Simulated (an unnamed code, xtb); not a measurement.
## Isomers of C3H3BrClF in order of energy

5 gas-phase structures of C3H3BrClF, from a drawn sample of its isomers (lower ones may exist). Each was relaxed with GFN2-xTB; where two conformers were screened, the lower at r2SCAN-D4/def2-SVP is listed:

A. `FC/C(Cl)=C\Br`, a singlet
B. `F/C=C(\Cl)CBr`, a singlet
C. `FC/C=C(\Cl)Br`, a singlet
D. `F/C(Br)=C/CCl`, a singlet
E. `F/C(=C\Cl)CBr`, a singlet

Q: Estimate their order in r2SCAN-D4/def2-SVP energy at these geometries, lowest first.

A: Calculated order at r2SCAN-D4/def2-SVP: B (0.0), E (0.2), D (0.4), A (3.2), C (4.8) kcal/mol. Less than 1 kcal/mol parts B and E; E and D, so the order within those pairs means little.

Energies above the lowest of each column, in kcal/mol; the last columns are at PBE-D3(BJ)/def2-SVP geometries:

| structure | GFN2-xTB | HF/STO-3G | r2SCAN-D4/def2-SVP | PBE-D3(BJ)/def2-SVP | CCSD(T)/def2-SVP + ΔMP2/def2-TZVPP |
| --- | --- | --- | --- | --- | --- |
| B | 0.5 | 7.1 | 0.0 | 0.0 | 0.0 |
| E | 0.6 | 6.7 | 0.2 | 0.6 | 0.0 |
| D | 1.5 | 0.0 | 0.4 | 0.3 | 1.0 |
| A | 0.0 | 9.2 | 3.2 | 3.5 | 1.4 |
| C | 0.3 | 11.1 | 4.8 | 4.6 | 3.1 |

CCSD(T)/def2-SVP + ΔMP2/def2-TZVPP puts B lowest, with D and E within 1 kcal/mol; GFN2-xTB picks A. Flexible structures stand in one conformer each, not always the lowest. ΔMP2 is the change of the MP2 energy from the smaller to the larger basis.

Over these structures GFN2-xTB departs from r2SCAN-D4/def2-SVP by 2.2 kcal/mol on average once a common shift is removed. The r2SCAN-D4/def2-SVP energy: about 2.7 s on a shared host (unnamed code).

Hardware for the timed runs behind this: 2 threads of Intel Xeon at 2.7 GHz. The machines were shared, and the unnamed code was a development build.
